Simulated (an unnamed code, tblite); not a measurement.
Removing and adding an electron: AlMe3 (C3H9Al). Charge 0, multiplicity 1. Geometry: PBE-D4/def2-SVP. The unnamed code, gas phase; energy differences of separate SCF runs; the oxidised species was run as a doublet alone; the reduced species was run as a doublet alone.

```xyz
13

Al   -0.0058    0.0014    0.0074
C     1.5846    0.3707    1.1159
H     1.8861    1.4383    1.1274
H     2.4584   -0.2187    0.7589
H     1.4213    0.0548    2.1699
C    -0.7412   -1.8272   -0.0856
H    -0.6897   -2.2184   -1.1261
H    -1.8199   -1.8398    0.1856
H    -0.2206   -2.5557    0.5694
C    -0.8492    1.4579   -1.0230
H    -1.7523    1.1464   -1.5870
H    -0.1307    1.8896   -1.7548
H    -1.1411    2.3005   -0.3580
```

The xTB rows come from tblite.

```json
{"level": "GFN1-xTB", "−HOMO (eV)": "10.97", "vertical IE (eV)": "13.76", "−LUMO (eV)": "5.57", "vertical EA (eV)": "2.83", "HOMO–LUMO gap (eV)": "5.40", "IE − EA (eV)": "10.94", "remarks": "–"}
{"level": "GFN2-xTB", "−HOMO (eV)": "9.82", "vertical IE (eV)": "12.66", "−LUMO (eV)": "5.12", "vertical EA (eV)": "2.57", "HOMO–LUMO gap (eV)": "4.70", "IE − EA (eV)": "10.09", "remarks": "–"}
{"level": "PBE0-D4/def2-TZVPD", "−HOMO (eV)": "7.56", "vertical IE (eV)": "–", "−LUMO (eV)": "0.41", "vertical EA (eV)": "-0.50", "HOMO–LUMO gap (eV)": "7.15", "IE − EA (eV)": "–", "remarks": "HOMO above zero (-1 doublet)"}
```

**Question.** Estimate the rows for PBE-D4/def2-TZVPD, r2SCAN-D4/def2-TZVPD, PBE0-D4/def2-TZVP.

**Answer.** 
| level | −HOMO (eV) | vertical IE (eV) | −LUMO (eV) | vertical EA (eV) | HOMO–LUMO gap (eV) | IE − EA (eV) | remarks |
| --- | --- | --- | --- | --- | --- | --- | --- |
| PBE-D4/def2-TZVPD | 6.30 | – | 1.20 | -0.38 | 5.10 | – | HOMO above zero (-1 doublet) |
| r2SCAN-D4/def2-TZVPD | 6.55 | – | 0.83 | -0.55 | 5.72 | – | HOMO above zero (-1 doublet) |
| PBE0-D4/def2-TZVP | 7.55 | 9.55 | 0.40 | – | 7.15 | – | – |

Run but left out: PBE-D4/def2-TZVP, r2SCAN-D4/def2-TZVP (charge +1 doublet: an occupied level 0.17 to 0.39 eV above an empty one).   A HOMO above zero means that the electron is unbound at that level or that self-interaction error raises the level; the energy of removing that electron tells which. Raw xTB energy differences between charge states are shifted by several eV; the methods need an empirical correction for them. A negative affinity means that the extra electron isn't bound; its size then hangs on the basis.

Wall time of the runs with 13 atoms in the input: PBE0-D4/def2-TZVP single point in the unnamed code (2 runs), 1.9 to 8.5 s each on 4 threads; PBE-D4/def2-TZVPD single point in the unnamed code (2 runs), 2 to 11 s each on 4 threads; PBE0-D4/def2-TZVPD single point in the unnamed code (2 runs), 2.4 to 15 s each on 4 threads; r2SCAN-D4/def2-TZVPD single point in the unnamed code (2 runs), 4.1 to 23 s each on 4 threads. They ran on Arm Neoverse V1. The hosts were shared, so the times are rough. The unnamed code was a development build.
